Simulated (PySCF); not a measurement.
C8H24N4V, SMILES [N]([V]([N](C)C)([N](C)C)[N](C)C)(C)C, doublet at its GFN2-xTB optimised geometry (Å):

```
37

V     -0.2326    -0.3915     0.0000
N     -0.6477    -1.1450    -1.5632
C     -0.0027    -0.6909    -2.7630
C     -1.5466    -2.2299    -1.8226
H      0.6355    -1.4779    -3.2014
H     -0.7445    -0.4057    -3.5281
H      0.6172     0.1794    -2.5408
H     -2.2692    -1.9707    -2.6147
H     -1.0107    -3.1364    -2.1578
H     -2.1092    -2.4706    -0.9176
N      1.5517    -0.3915     0.0000
C      2.4456     0.6958    -0.2663
C      2.2615    -1.5901     0.3483
H      2.9989     1.0043     0.6392
H      3.1971     0.4200    -1.0253
H      1.8845     1.5542    -0.6428
H      2.9842    -1.8655    -0.4384
H      2.8292    -1.4653     1.2868
H      1.5554    -2.4128     0.4728
N     -1.1856     1.1169     0.0000
C     -2.5780     1.0768    -0.3481
C     -0.7450     2.4530     0.2705
H     -3.1971     1.5367     0.4407
H     -2.7765     1.6274    -1.2842
H     -2.8954     0.0407    -0.4770
H     -0.7814     3.0885    -0.6328
H     -1.3793     2.9376     1.0318
H      0.2809     2.4370     0.6458
N     -0.6477    -1.1460     1.5628
C     -0.6071    -0.3586     2.7627
C     -1.0880    -2.4845     1.8214
H     -1.6134    -0.2360     3.1999
H      0.0276    -0.8358     3.5285
H     -0.1986     0.6289     2.5412
H     -0.4841    -2.9589     2.6133
H     -2.1407    -2.5134     2.1565
H     -0.9924    -3.0885     0.9162
```

Calculation: PySCF with unrestricted CAM-B3LYP/def2-SVP.

Map of the log10 of the electron density (e/bohr³), floored at −4 on the plane z = 0.8 Å:

```
|00000000000000000000000000000|
|00000000000000000000000000000|
|00000000001110000000000000000|
|00000000123322110000000000000|
|00000001345544322100000000000|
|00000012457776544210000000000|
|00001123578987765421000000000|
|00012344579999987532111000000|
|00124555568999997533333210000|
|00135676667888886534455431000|
|00246787667887665445677642000|
|00135787778887554456788753100|
|00134666678887655556898753100|
|00023455567777666777777642100|
|00012344456778877887665432000|
|00001233456789877888765431000|
|00000122356899877888876532000|
|00000012356899876788998642000|
|00000012356788766789998642000|
|00000012356777656789987642000|
|00000023457776556798876431000|
|00000023467987545787654320000|
|00000012457997544565432100000|
|00000002356776433343321000000|
|00000001235554321121100000000|
|00000000023333200000000000000|
|00000000001111000000000000000|
|00000000000000000000000000000|
|00000000000000000000000000000|
```
Scale: ten equal steps from -4.00 (start of '0') to -0.552 (end of '9'), in the order '0123456789'; x runs from -5.50 to 5.50, y from -5.50 (bottom) to 5.50 (top).
